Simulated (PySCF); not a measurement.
Someone meant to run PBE0/def2-SVPD, IEF-PCM(water) run with PySCF on OY (SMILES [O]=[Y]), doublet, geometry from GFN2-xTB (such geometries of metal compounds can be far from the true shape) (core potentials on Y).

Here is a job for PySCF.
```python
from pyscf import gto, scf, dft, solvent

mol = gto.M(
    atom='''
Y    -0.00000000   -0.00000000   -0.32092395
O     0.00000000    0.00000000    1.56450424
''',
    basis='def2-svpd',
    ecp={'Y': 'def2-svpd'},
    spin=1,
    verbose=4,
)

mf = dft.UKS(mol)
mf.xc = 'pbe0'
mf = mf.PCM()
mf.with_solvent.method = 'IEF-PCM'
mf.with_solvent.eps = 'water'
mf.kernel()
```

Output, abridged:

```
DIIS = <class 'pyscf.scf.diis.CDIIS'>
diis_start_cycle = 1
diis_space = 8
diis_damp = 0
SCF conv_tol = 1e-09
SCF conv_tol_grad = None
SCF max_cycles = 50
direct_scf = True
direct_scf_tol = 1e-13
number electrons alpha = 10  beta = 9
XC library pyscf.dft.libxc version 7.1.2
    S. Lehtola, C. Steigemann, M. J. T. Oliveira, and M. A. L. Marques,  SoftwareX 7, 1–5 (2018)
XC functionals = pbe0
    C. Adamo and V. Barone,  J. Chem. Phys. 110, 6158 (1999)
    M. Ernzerhof and G. E. Scuseria,  J. Chem. Phys. 110, 5029 (1999)
radial grids:
    Treutler-Ahlrichs [JCP 102, 346 (1995); DOI:10.1063/1.469408] (M4) radial grids

becke partition: Becke, JCP 88, 2547 (1988); DOI:10.1063/1.454033
pruning grids: <function nwchem_prune>
grids dens level: 3
symmetrized grids: False
atomic radii adjust function: <function treutler_atomic_radii_adjust>
small_rho_cutoff = 0
******** <class 'pyscf.solvent.pcm.PCM'> (In testing) ********

WARN: PCM is an experimental feature. It is still in testing.
Features and APIs may be changed in the future.

lebedev_order = 29 (302 grids per sphere)
eps = water
frozen = False
Set gradient conv threshold to 3.16228e-05
tot grids = 35960
Traceback (most recent call last):
  File "input.py", line 19, in <module>
  File "<string>", line 2, in kernel
  File "site-packages/pyscf/scf/hf.py", line 2099, in scf
  File "site-packages/pyscf/scf/hf.py", line 132, in kernel
  File "site-packages/pyscf/solvent/_attach_solvent.py", line 88, in get_veff
  File "site-packages/pyscf/solvent/ddcosmo.py", line 764, in kernel
  File "site-packages/pyscf/solvent/pcm.py", line 470, in _get_vind
  File "site-packages/pyscf/solvent/pcm.py", line 433, in build
TypeError: unsupported operand type(s) for -: 'str' and 'float'
```

Find the mistake and give the fix.

Eps was given the solvent's name. The program stops before any SCF cycle: `TypeError: unsupported operand type(s) for -: 'str' and 'float'`. Mend: 78.3553.
```diff
 mf.with_solvent.method = 'IEF-PCM'
-mf.with_solvent.eps = 'water'
+mf.with_solvent.eps = 78.3553
 mf.kernel()
```
The mended run converges to -113.42668 Eh.
